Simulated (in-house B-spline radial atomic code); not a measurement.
Checks on a self-consistent run for the curium ion Cm⁷⁺, [Xe] 4f14 5d10 (5f5/2)4 6s2 (6p1/2)2 (6p3/2)2 (8d5/2)1. Level of theory: Dirac-Hartree-Fock, average of the jj configuration, Fermi nucleus of rms radius 5.81532 fm; calculated with an all-electron radial atomic-structure program (B-spline basis).

```
orbital  q       ε (Eh)     <1/r>         <r²>  small-component weight
  1s1/2  2  -4752.15198   132.363  0.000231814                 0.14068
  2s1/2  2   -912.76840   33.8028   0.00338788                0.033463
  2p1/2  2   -880.68553   33.7453   0.00231596                 0.03362
  2p3/2  4   -706.33713   23.9322   0.00347307                0.027924
  3s1/2  2   -239.92540   12.2487    0.0219176                0.011576
  3p1/2  2   -225.32617   12.1483    0.0196339                 0.01153
  3p3/2  4   -184.29339   9.55762    0.0256672               0.0098714
  3d3/2  4   -161.54746   9.43968    0.0192118               0.0097247
  3d5/2  6   -153.45486   8.94069    0.0208005               0.0093192
  4s1/2  2    -67.44029   5.24412     0.100641                0.004249
  4p1/2  2    -60.72815   5.13461    0.0999279               0.0041511
  4p3/2  4    -49.65500   4.27135     0.125505               0.0035532
  4d3/2  4    -39.01091   4.08936     0.123637               0.0033285
  4d5/2  6    -36.98006   3.91406     0.131594               0.0031774
  4f5/2  6    -22.96071   3.65212     0.122362               0.0028156
  4f7/2  8    -22.36840   3.58327     0.126325               0.0027484
  5s1/2  2    -18.95932   2.33628     0.423875               0.0013906
  5p1/2  2    -16.22121   2.22548     0.456347               0.0012946
  5p3/2  4    -13.37047   1.91336     0.567326               0.0010904
  5d3/2  4     -9.28675   1.70024     0.693115              0.00089324
  5d5/2  6     -8.64395   1.64271     0.730421              0.00085307
  5f5/2  4     -4.27944   1.25059      1.21989              0.00052412
  6s1/2  2     -5.91342   1.05846      1.80294              0.00040317
  6p1/2  2     -4.98329  0.982502      2.06825              0.00035846
  6p3/2  2     -4.33301  0.856551      2.56678              0.00029176
  8d5/2  1     -1.04457  0.244901       33.283               4.482e-05
```

Electron-electron repulsion V_ee = 10749.0429 hartree.

**Question.** What total energy follows from the eigenvalues?

**Answer.** The eigenvalues count the repulsion twice, so E = Σqε - V_ee = -20562.224 - 10749.043 = -31311.267 hartree; the run printed -31311.267.

**Question.** Does the Dirac virial theorem hold?

**Answer.** For a point nucleus E = -2c²Σq·w, with w the small-component weight. Here Σq·w = 0.83268 and c = 137.0360, so the ratio E/(-2c²Σq·w) is 1.001205; the finite nucleus accounts for the departure from 1.

**Question.** What diamagnetic shielding (Lamb formula) and susceptibility (Langevin formula) do the radii give?

**Answer.** σ = (α²/3)Σq<1/r> = 846.719/(3·137.036²) = 15030 ppm, and χ = -0.79199×10⁻⁶·Σq<r²> = -52.72×10⁻⁶ cm³/mol with Σq<r²> = 66.568 bohr². Both are non-relativistic formulas without the paramagnetism of open shells; for so heavy an element the full relativistic shielding is larger by tens of per cent and can be twice as large.

The run behind this took 2.6 s (wall time) on one thread (processor not recorded).
